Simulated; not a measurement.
The gradient vanishes at this geometry of C2H11NSi2 (drawn as C[SiH2][SiH2]CN) (point group C1).

```xyz
16

C     -2.5635     1.5772    -0.6757
Si    -1.3416     0.1815    -0.9741
Si     0.3805     0.1547     0.6196
C      1.5963    -1.2640     0.3274
N      2.7126    -1.1903     1.2625
H     -3.3537     1.5652    -1.4297
H     -3.0292     1.4818     0.3076
H     -2.0637     2.5472    -0.7212
H     -0.7446     0.3150    -2.3356
H     -2.0547    -1.1293    -0.9428
H      1.1326     1.4449     0.5453
H     -0.1956     0.0607     1.9907
H      1.0478    -2.1953     0.5062
H      1.8841    -1.2763    -0.7363
H      3.3678    -1.9475     1.1107
H      3.2250    -0.3255     1.1452
```
Charge 0, spin multiplicity 1.

Question: A frequency calculation with PBE0/def2-TZVP, restricted as run follows. What does it show?

Answer: Minimum. Vibrational wavenumbers (cm⁻¹): 40, 76, 78, 158, 176, 249, 255, 352, 442, 472, 564, 648 (the lowest ones). Another start of this set ends 0.52 kcal/mol lower at this level (same bonds; that end against this one: another conformation, C–Si–Si–C torsions 41° against 179°; C1).
